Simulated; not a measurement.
Gas-phase electronic energies from the program, PBE0-D4/def2-TZVP geometries. CBS: MP2 limit from def2 TZ/QZ plus the TZ coupled-cluster correction, frozen cores. DFT in def2-TZVPP. B3LYP here is the variant with VWN-RPA as its local correlation; programs differ in this. Each species was taken in one conformer, which may not be the lowest.

Reaction (ligand exchange at the Si–O bond): `F[SiH2]O[SiH2]F` + `CN[SiH2]F` → `CN([SiH2]F)[SiH2]F` + `O[SiH2]F`

`F[SiH2]O[SiH2]F`:

Cartesian coordinates in Å:
```
F -1.345 0.491 1.915
Si -0.801 1.217 0.606
O 0.327 0.284 -0.092
Si 0.896 -1.135 -0.632
F -0.239 -1.868 -1.475
H -1.945 1.403 -0.310
H -0.169 2.485 1.020
H 2.032 -0.868 -1.537
H 1.244 -2.010 0.505
```

`CN[SiH2]F`:

Cartesian coordinates in Å:
```
C 0.420 0.651 1.176
N -0.270 -0.375 0.421
Si -0.241 -0.543 -1.263
F -1.156 0.509 -2.061
H -0.230 1.490 1.449
H 0.855 0.242 2.092
H 1.241 1.053 0.578
H -0.988 -0.853 0.942
H -0.770 -1.884 -1.597
H 1.139 -0.291 -1.737
```

`CN([SiH2]F)[SiH2]F`:

```xyz
13

C     1.329   -0.120    0.714
N     0.044    0.074    0.030
Si    0.069    0.206   -1.678
F     0.434   -1.187   -2.377
Si   -1.379    0.002    0.981
F    -1.678   -1.484    1.495
H     1.287    0.285    1.730
H     2.129    0.405    0.184
H     1.600   -1.177    0.780
H    -1.272    0.610   -2.145
H     1.147    1.141   -2.074
H    -1.183    0.812    2.205
H    -2.526    0.435    0.156
```

`O[SiH2]F`:

```xyz
6

O     1.232   -0.031    0.316
Si   -0.331    0.197   -0.082
F    -1.298   -0.500    0.980
H     1.618   -0.902    0.212
H    -0.564    1.651   -0.033
H    -0.656   -0.415   -1.392
```

(1) Is it downhill or uphill in electronic energy at CCSD(T)/CBS, and by how much? (Best estimate.)

(2) What do these levels give: ωB97X-V, PBE, B3LYP, SCS-MP2/def2-TZVPP, HF/def2-QZVPP, MP2/CBS(def2)? (Estimate.)

Largest T1 diagnostic among the species: 0.012.

Answers

(1) The calculation gave: Uphill: ΔE = +0.56 eV.

(2) The program gave: ωB97X-V 0.57, PBE 0.53, B3LYP 0.67, SCS-MP2/def2-TZVPP 0.59, HF/def2-QZVPP 0.83, MP2/CBS(def2) 0.55 eV.

In def2-TZVPP, CCSD(T) changes the Hartree–Fock value by −0.26 eV (the triples alone add −0.04 eV) and MP2 changes it by −0.27 eV. The D4 term adds −0.07 eV with B3LYP and −0.04 eV with PBE0; it sums over pairs of atoms, weighted by their polarisabilities, and B3LYP, whose exchange is more repulsive, gets the larger term.

Wall times of runs on species here (6 to 13 atoms): PBE0-D4/def2-TZVPP single point (4 runs), 1.4 to 11 s each on 2 to 4 threads, plus one NVIDIA H100 GPU for one of the runs; CCSD(T)/def2-TZVPP single point (4 runs), 12 s to 3 min each on 2 to 4 threads, plus one NVIDIA H100 GPU for 2 of the runs; MP2/def2-QZVPP single point (4 runs), 7.5 to 24 s each on 2 to 4 threads, plus one NVIDIA H100 GPU for one of the runs; PBE0-D4/def2-TZVP vibrational analysis (3 runs), 38 s to 3.2 min each on 2 to 4 threads. The processor was AMD EPYC 7R13 (where recorded). Some hosts and some GPUs were shared with other jobs. The program was a development build.
